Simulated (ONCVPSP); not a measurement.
# At: one change to an ONCV potential, before and after

| Item | Value |
| --- | --- |
| Element | At |
| Generator | ONCVPSP 4.0.1 |
| Type | optimised norm-conserving Vanderbilt (ONCV) |
| Functional | LDA (Perdew-Wang 92) |
| Relativity | scalar-relativistic |
| Frozen core | [Kr] 4d10 4f14 |
| Valence charge | 25 |
| Reference configuration | 5s2 5p6 5d10 6s2 6p5 |
| Partial waves | 5s+6s: rc 1.20 bohr, ncon 4, nbas 7, qcut 10.7 1/bohr, 2 projectors; 5p+6p: rc 1.35 bohr, ncon 4, nbas 7, qcut 10.5 1/bohr, 2 projectors; 5d: rc 1.65 bohr, ncon 3, nbas 8, qcut 7.5 1/bohr, 3 projectors, debl 2.7 Ha |
| Local potential | polynomial inside 0.90 bohr (lpopt 3, dvloc0 3 Ha) |
| Core correction | Teter function fitted to the true core (icmod 2), fcfact 0.15 |

Change: s: qcut 9.2; p: qcut 9; d: qcut 6.5.

Cutoffs: the cutoffs (Ha) at which the residual kinetic energy of the hardest occupied pseudo-wave falls to 1 and 0.1 mHa per electron; they do not see the model core or the augmentation charge, which bear on the density cutoff. Errors are all-electron minus pseudo energies relative to the spin-unpolarised reference configuration.

Q: Predict the effect on cutoff, ghosts and configuration errors.

A: The potential gets neither clearly harder nor softer (44 Ha and 51 Ha → 38 Ha and 99 Ha); the s channel sets the loose cutoff, while the largest relative change is in p, which becomes softer; of the 4 tests that both files solve, the error grows in 1 and shrinks in 0 by more than 15 % and 0.3 meV (median size 15.1 → 22.4 meV); neither file shows a bound ghost.

| quantity | base | changed |
| --- | --- | --- |
| cutoff, loose | 44 Ha | 38 Ha |
| cutoff, tight | 51 Ha | 99 Ha |
| loose cutoff by channel | s 44 Ha, p 38 Ha, d 24 Ha | s 38 Ha, p 30 Ha, d 30 Ha |
| bound ghosts | none | none |
| GHOST(+) flags under 300 eV | none | none |
| error for 5s2 5p6 5d10 6s2 6p4, meV [ΔE 10.69 eV] | -4.7 | -4.7 |
| error for 5s2 5p6 5d10 6s2 6p3, meV [ΔE 29.64 eV] | -14 | -14 |
| error for 5s2 5p6 5d10 6s2 6p2, meV [ΔE 57.59 eV] | -29 | -30 |
| error for 5s2 5p6 5d9 6s2 6p6, meV [ΔE 34.71 eV] | +16 | +54 |
| s: phases at 1.22 bohr within 0.05 rad from the reference energy up to (Ha; the scan ends near 5) | to the end of the scan | to the end of the scan |
| p: phases at 1.37 bohr within 0.05 rad from the reference energy up to (Ha; the scan ends near 5) | to the end of the scan | to the end of the scan |
| d: phases at 1.67 bohr within 0.05 rad from the reference energy up to (Ha; the scan ends near 5) | to the end of the scan | to the end of the scan |
| rms error of d²Exc/dni dnj with the model core, mHa | 1.07 | 0.89 |

Of two timed runs behind this, the shorter took 4.2 s of wall time and the longer 4.3 s, on one thread (processor not recorded).
